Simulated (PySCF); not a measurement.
PySCF input (BP86/def2-TZVPD):

```python
from pyscf import gto, scf, dft

mol = gto.M(
    atom='''
    N    -1.08372836    0.34847019    0.21841752
    C     0.04922519   -0.30284415    0.14440779
    O     1.12873348   -0.05183555   -0.39476997
    H    -1.73912049   -0.20754205    0.76279038
    ''',
    basis='def2-tzvpd',
    charge=-1,
    spin=1,
    verbose=4,
)

mf = dft.UKS(mol, xc='bp86').density_fit(auxbasis='def2-universal-jkfit')
mf.grids.level = 3
mf.conv_tol = 1e-9
mf.max_cycle = 100
mf.max_memory = 1500
mf.kernel()
if not mf.converged:
    mf = mf.newton()
    mf.kernel(mf.make_rdm1())
for _ in range(2):
    mo, _, stable, _ = mf.stability(return_status=True)
    if stable:
        break
    mf.kernel(mf.make_rdm1(mo, mf.mo_occ))
mf.analyze()
```

Output:

```
PySCF version 2.14.0

[INPUT] verbose = 4
[INPUT] num. atoms = 4
[INPUT] num. electrons = 23
[INPUT] charge = -1
[INPUT] spin (= nelec alpha-beta = 2S) = 1
[INPUT] symmetry False subgroup None
[INPUT] Mole.unit = angstrom
[INPUT] Symbol           X                Y                Z      unit          X                Y                Z       unit  Magmom
[INPUT]  1 N     -1.083728360000   0.348470190000   0.218417520000 AA   -2.047949793824   0.658513221675   0.412749293607 Bohr   0.0
[INPUT]  2 C      0.049225190000  -0.302844150000   0.144407790000 AA    0.093022127530  -0.572292501927   0.272891173354 Bohr   0.0
[INPUT]  3 O      1.128733480000  -0.051835550000  -0.394769970000 AA    2.132997144827  -0.097954993016  -0.746007125503 Bohr   0.0
[INPUT]  4 H     -1.739120490000  -0.207542050000   0.762790380000 AA   -3.286461423719  -0.392197633831   1.441464908653 Bohr   0.0

nuclear repulsion = 56.9885684867642
number of shells = 45
number of NR pGTOs = 170
number of NR cGTOs = 123
basis = def2-tzvpd
ecp = {}

******** <class 'pyscf.df.df_jk.DFUKS'> ********
method = DFUKS
initial guess = minao
damping factor = 0
level_shift factor = 0
DIIS = <class 'pyscf.scf.diis.CDIIS'>
diis_start_cycle = 1
diis_space = 8
diis_damp = 0
SCF conv_tol = 1e-09
SCF conv_tol_grad = None
SCF max_cycles = 100
direct_scf = False
number electrons alpha = 12  beta = 11
XC library pyscf.dft.libxc version 7.1.2
    S. Lehtola, C. Steigemann, M. J. T. Oliveira, and M. A. L. Marques,  SoftwareX 7, 1–5 (2018)
XC functionals = bp86
    A. D. Becke,  Phys. Rev. A 38, 3098 (1988)
    J. P. Perdew,  Phys. Rev. B 33, 8822 (1986)
    J. P. Perdew,  Phys. Rev. B 34, 7406–7406 (1986)
radial grids:
    Treutler-Ahlrichs [JCP 102, 346 (1995); DOI:10.1063/1.469408] (M4) radial grids

becke partition: Becke, JCP 88, 2547 (1988); DOI:10.1063/1.454033
pruning grids: <function nwchem_prune>
grids dens level: 3
symmetrized grids: False
atomic radii adjust function: <function treutler_atomic_radii_adjust>
small_rho_cutoff = 0
Set gradient conv threshold to 3.16228e-05
tot grids = 51912
init E= -168.971151566896
  alpha nocc = 12  HOMO = -0.165359660790958  LUMO = -0.0472835911003386
  beta  nocc = 11  HOMO = -0.311022833887808  LUMO = -0.165359660790955

WARN: HOMO -0.165359660790958 >= LUMO -0.165359660790955

cycle= 1 E= -168.572027467994  delta_E= 0.399  |g|= 0.646  |ddm|=  1.3
[...]
  beta  nocc = 11  HOMO = -0.00522132901803118  LUMO = 0.1175024849504
  HOMO = 0.0817091474421  LUMO = 0.11750248495  gap/eV = 0.97399
Extra cycle  E= -168.751343485226  delta_E= 1.94e-11  |g|= 8.17e-06  |ddm|= 0.000144
converged SCF energy = -168.751343485226  <S^2> = 0.75224396  2S+1 = 2.0022427
uhf_internal: lowest eigs of H = [0.14832471 0.17636639 0.19845203]
<class 'pyscf.df.df_jk.DFUKS'> wavefunction is stable in the internal stability analysis
**** SCF Summaries ****
Total Energy =                        -168.751343485225846
Nuclear Repulsion Energy =              56.988568486764208
One-electron Energy =                 -347.923511128234338
Two-electron Energy =                  122.183599156244298
Two-electron Coulomb Energy =          143.613303598989773
DFT Exchange-Correlation Energy =      -21.429704442745468
HOMO-LUMO gap [eV] =                     0.973986323881395
**** MO energy ****
                             alpha | beta                alpha | beta
MO #1   energy= -18.5484967236855  | -18.5434553444698  occ= 1 | 1
MO #2   energy= -13.7662466352061  | -13.7634493498008  occ= 1 | 1
MO #3   energy= -9.75439436979158  | -9.7483220590069   occ= 1 | 1
MO #4   energy= -0.732776049373975 | -0.723142519088306 occ= 1 | 1
MO #5   energy= -0.576755659947047 | -0.568228358738629 occ= 1 | 1
MO #6   energy= -0.269685266565528 | -0.263292380171077 occ= 1 | 1
MO #7   energy= -0.195047926157585 | -0.18154627202345  occ= 1 | 1
MO #8   energy= -0.140537976931884 | -0.134058442659695 occ= 1 | 1
MO #9   energy= -0.139176592143809 | -0.117396008104688 occ= 1 | 1
MO #10  energy= -0.0527657058837114 | -0.0398374958861041 occ= 1 | 1
MO #11  energy= -0.00808850670641448 | -0.00522132901803118 occ= 1 | 1
MO #12  energy= 0.0817091474421403 | 0.1175024849504    occ= 1 | 0
MO #13  energy= 0.154672581832948  | 0.168433575188011  occ= 0 | 0
MO #14  energy= 0.186495404419465  | 0.18847236092634   occ= 0 | 0
MO #15  energy= 0.200330014088749  | 0.208696184537275  occ= 0 | 0
MO #16  energy= 0.206872160061625  | 0.210492834601893  occ= 0 | 0
MO #17  energy= 0.21703777017624   | 0.232114264052061  occ= 0 | 0
MO #18  energy= 0.234985863146941  | 0.240724276029298  occ= 0 | 0
MO #19  energy= 0.26844489843424   | 0.274330859145458  occ= 0 | 0
MO #20  energy= 0.293933987038354  | 0.297824869277687  occ= 0 | 0
MO #21  energy= 0.306801060274978  | 0.312209432179975  occ= 0 | 0
MO #22  energy= 0.339478948116049  | 0.347396735038426  occ= 0 | 0
MO #23  energy= 0.343681144288308  | 0.354267250822094  occ= 0 | 0
MO #24  energy= 0.36220678214521   | 0.37192220255127   occ= 0 | 0
MO #25  energy= 0.394980816598014  | 0.401598958468668  occ= 0 | 0
MO #26  energy= 0.44159887066489   | 0.45194159182135   occ= 0 | 0
MO #27  energy= 0.457878627354046  | 0.470780297754555  occ= 0 | 0
MO #28  energy= 0.469403645309377  | 0.478404234158001  occ= 0 | 0
MO #29  energy= 0.483741075291117  | 0.488829832815216  occ= 0 | 0
MO #30  energy= 0.489553271420378  | 0.501624907845169  occ= 0 | 0
MO #31  energy= 0.505031743970314  | 0.519816535351915  occ= 0 | 0
MO #32  energy= 0.531677911360766  | 0.540093127221358  occ= 0 | 0
MO #33  energy= 0.535488669135779  | 0.543530370754441  occ= 0 | 0
MO #34  energy= 0.564728983324629  | 0.572927870516903  occ= 0 | 0
MO #35  energy= 0.582538179667171  | 0.590415308717525  occ= 0 | 0
MO #36  energy= 0.592823133875636  | 0.598972589278093  occ= 0 | 0
MO #37  energy= 0.592988182935512  | 0.605835712112332  occ= 0 | 0
MO #38  energy= 0.647031332754171  | 0.656297400123282  occ= 0 | 0
MO #39  energy= 0.669133326451494  | 0.677097933726437  occ= 0 | 0
MO #40  energy= 0.68957950169974   | 0.693002500591898  occ= 0 | 0
MO #41  energy= 0.708937138174242  | 0.720529075440041  occ= 0 | 0
MO #42  energy= 0.732815347764813  | 0.742473071348744  occ= 0 | 0
MO #43  energy= 0.791126213898686  | 0.79897103366433   occ= 0 | 0
MO #44  energy= 0.835879616401904  | 0.842053408547808  occ= 0 | 0
MO #45  energy= 0.83820953041657   | 0.842735810651548  occ= 0 | 0
MO #46  energy= 0.84916049570184   | 0.862017748952488  occ= 0 | 0
MO #47  energy= 0.866998775930007  | 0.875488877634619  occ= 0 | 0
MO #48  energy= 0.9337156425667    | 0.941331873248348  occ= 0 | 0
MO #49  energy= 1.00081850555538   | 1.00823446170105   occ= 0 | 0
MO #50  energy= 1.01641005889276   | 1.02205496260072   occ= 0 | 0
MO #51  energy= 1.03395705721692   | 1.03996412154511   occ= 0 | 0
MO #52  energy= 1.07112361246511   | 1.09341950770069   occ= 0 | 0
MO #53  energy= 1.08466371027345   | 1.09853332173045   occ= 0 | 0
MO #54  energy= 1.11907505748958   | 1.1358016133482    occ= 0 | 0
MO #55  energy= 1.21498220553154   | 1.22007675703563   occ= 0 | 0
MO #56  energy= 1.25093657374067   | 1.25822982766139   occ= 0 | 0
MO #57  energy= 1.37258109615705   | 1.3857874684427    occ= 0 | 0
MO #58  energy= 1.45735562181594   | 1.46586542950259   occ= 0 | 0
MO #59  energy= 1.46033899586699   | 1.47504099539216   occ= 0 | 0
MO #60  energy= 1.61211733299306   | 1.61882692504552   occ= 0 | 0
MO #61  energy= 1.68438876321934   | 1.69266883623611   occ= 0 | 0
MO #62  energy= 1.71426470290075   | 1.74084374552165   occ= 0 | 0
MO #63  energy= 1.75796459464425   | 1.76808268417228   occ= 0 | 0
MO #64  energy= 1.82003990930781   | 1.83282298670231   occ= 0 | 0
MO #65  energy= 1.87467179007166   | 1.89565916526612   occ= 0 | 0
MO #66  energy= 1.92479397316541   | 1.93824234916305   occ= 0 | 0
MO #67  energy= 1.94405625335036   | 1.95153962549501   occ= 0 | 0
MO #68  energy= 2.06215570441234   | 2.06812555714945   occ= 0 | 0
MO #69  energy= 2.0662947617319    | 2.07345741733557   occ= 0 | 0
MO #70  energy= 2.17148245707149   | 2.18058355953617   occ= 0 | 0
MO #71  energy= 2.19583390321145   | 2.2008056915421    occ= 0 | 0
MO #72  energy= 2.27367208557478   | 2.28358025590461   occ= 0 | 0
MO #73  energy= 2.31140206093129   | 2.31686560937019   occ= 0 | 0
MO #74  energy= 2.42376886436114   | 2.43203370588349   occ= 0 | 0
MO #75  energy= 2.44896625863766   | 2.45684463789972   occ= 0 | 0
MO #76  energy= 2.53445591656455   | 2.53746102866381   occ= 0 | 0
MO #77  energy= 2.67158868933411   | 2.68283197906674   occ= 0 | 0
MO #78  energy= 2.83057965833018   | 2.8386718305832    occ= 0 | 0
MO #79  energy= 2.89708497565128   | 2.92183673557736   occ= 0 | 0
MO #80  energy= 2.92002715421031   | 2.93705874383184   occ= 0 | 0
MO #81  energy= 2.94423636574325   | 2.950295984043     occ= 0 | 0
MO #82  energy= 3.01927885378899   | 3.03509716510139   occ= 0 | 0
MO #83  energy= 3.18543644804687   | 3.20102014411003   occ= 0 | 0
MO #84  energy= 3.19086548778264   | 3.21398765374124   occ= 0 | 0
MO #85  energy= 3.19169235224174   | 3.21527296760004   occ= 0 | 0
MO #86  energy= 3.26821765449349   | 3.29056325200086   occ= 0 | 0
MO #87  energy= 3.28089593292653   | 3.30713505319611   occ= 0 | 0
MO #88  energy= 3.36301557754005   | 3.37872482117128   occ= 0 | 0
MO #89  energy= 3.40209553730516   | 3.41652545374303   occ= 0 | 0
MO #90  energy= 3.44450175604948   | 3.45809778555527   occ= 0 | 0
MO #91  energy= 3.56208959572384   | 3.57485903967698   occ= 0 | 0
MO #92  energy= 3.63565382714231   | 3.64188875621064   occ= 0 | 0
MO #93  energy= 3.83010250353227   | 3.84356940391852   occ= 0 | 0
MO #94  energy= 3.8974702794645    | 3.91533453049066   occ= 0 | 0
MO #95  energy= 4.02619314555411   | 4.0403204369226    occ= 0 | 0
MO #96  energy= 4.34392400956302   | 4.35057554311145   occ= 0 | 0
MO #97  energy= 4.52294585955064   | 4.52830480902775   occ= 0 | 0
MO #98  energy= 4.55548160599431   | 4.56466209533115   occ= 0 | 0
MO #99  energy= 4.75851901794659   | 4.77082593732292   occ= 0 | 0
MO #100 energy= 4.84825697657444   | 4.85684655526688   occ= 0 | 0
MO #101 energy= 4.89911564225368   | 4.90388822170931   occ= 0 | 0
MO #102 energy= 4.98163079140794   | 4.98680107922504   occ= 0 | 0
MO #103 energy= 5.0824742548269    | 5.09765664891957   occ= 0 | 0
MO #104 energy= 5.18273157388034   | 5.19084116153047   occ= 0 | 0
```
